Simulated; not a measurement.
Valence configurations of No2+ (all share [Rn]). Method: scalar-relativistic Kohn-Sham, SCAN, spin-unpolarised, spherical densities, finite nucleus; meta-GGA in the generalised Kohn-Sham scheme; Fermi nuclear charge, rms radius 5.9 fm (estimated from 0.836 A^(1/3) + 0.57 fm); computed with a radial shooting solver on a logarithmic mesh with Libxc functionals. Energies are relative to 5f14; eigenvalues in eV.

| valence | E (eV) | e(5f) | e(6d) | e(7p) | e(7s) |
|---|---|---|---|---|---|
| 5f14 | 0.000 | -21.068 | - | - | - |
| 5f13.5 6d0.5 | 4.546 | -23.513 | -13.712 | - | - |
| 5f12 7p2 | 34.964 | -38.264 | - | -14.219 | - |
| 5f12 7s1.5 7p0.5 | 23.729 | -35.652 | - | -12.896 | -20.519 |
| 5f11.5 7s1.5 7p1 | 36.012 | -40.158 | - | -13.880 | -21.850 |
| 5f13.5 7s0.5 | 3.293 | -24.346 | - | - | -16.790 |
| 5f12 6d2 | 23.067 | -30.987 | -16.126 | - | - |
| 5f12 6d0.5 7s1.5 | 20.592 | -33.747 | -18.029 | - | -19.569 |

NIST lists [Rn] 5f14 as the ground configuration; this level of theory agrees among the configurations tried. The energies are those of spherical spin-averaged densities, not of single terms. No valid solution was reached for [Rn] 5f12 7s2; [Rn] 5f13 7s1.

Cost: 10 timed runs behind this (2 unconverged or failed) lasted 0.15 to 2.5 s of wall time each (median 0.17 s), on one thread (processor not recorded).
